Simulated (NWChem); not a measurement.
```tsv
	SMILES	formula	geometry optimised at
A	B(N)N	BN2H5	PBE0/def2-SVP
B	C[Si](C)(C)C	C4H12Si	PBE-D3(BJ)/def2-SVP
C	NB(Cl)Cl	BNH2Cl2	PBE-D3(BJ)/def2-SVP
D	CN(C)[SiH3]	C2H9NSi	PBE0/def2-SVP
```

Task: Rank by dipole moment, lowest first, as NWChem gives it at TPSS/6-31G*. Flexible species stand in one conformer each, which need not be the lowest.

Result: B (0.00 D), D (0.95 D), A (1.56 D), C (3.24 D)
